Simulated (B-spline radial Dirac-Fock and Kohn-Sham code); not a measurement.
# M4 emission of Cm³⁺

System: the Cm³⁺ ion in the configuration [Rn] 5f7, inside a Watson sphere of charge -3 and radius 2.2 Å (a model of the Madelung potential; inside it an electron's potential energy is raised by 19.6 eV).

Input file task.json (cfg lists n, l and occupation; rrms is the nuclear radius in fm):

```json
{"items": [{
  "Z": 96,
  "q": 3,
  "cfg": [[1, 0, 2], [2, 0, 2], [2, 1, 6], [3, 0, 2], [3, 1, 6], [3, 2, 10], [4, 0, 2], [4, 1, 6], [4, 2, 10], [4, 3, 14], [5, 0, 2], [5, 1, 6], [5, 2, 10], [5, 3, 7], [6, 0, 2], [6, 1, 6]],
  "A": 247,
  "rrms": 5.8153,
  "watson": [-3, 2.2],
  "do": ["binding", "quiet", "decay"],
  "holes": ["K", "L1", "L2", "L3", "M1", "M2", "M3", "M4", "M5", "N1", "N2", "N3", "N4", "N5", "N6", "N7"]
}]}
```

Command: `python xray_run.py task.json out`

Method: one-electron (LDA, Dirac) transition rates at Dirac-Fock energies. Computed with a radial atomic solver.

```csv
line,multipole,energy (eV),width (meV),share (%)
Mζ2,E1,2718.1,9.45,3.92
M4-N3,E1,3013.6,0.781,0.324
Mβ,E1,3738.8,217,89.7
M4-O2,E1,3912.7,2.27,0.939
M4-O3,E1,3985.1,0.189,0.0783
M4-P2,E1,4197.1,0.409,0.169
M4-O6,E1,4225.6,11.5,4.78
```

The listed lines hold 100.0 % of the radiative rate. The radiative width is 0.241 eV in the length form and 0.243 eV in the velocity form; the two differ because the transition energies are not eigenvalue differences of the potential that gave the orbitals.
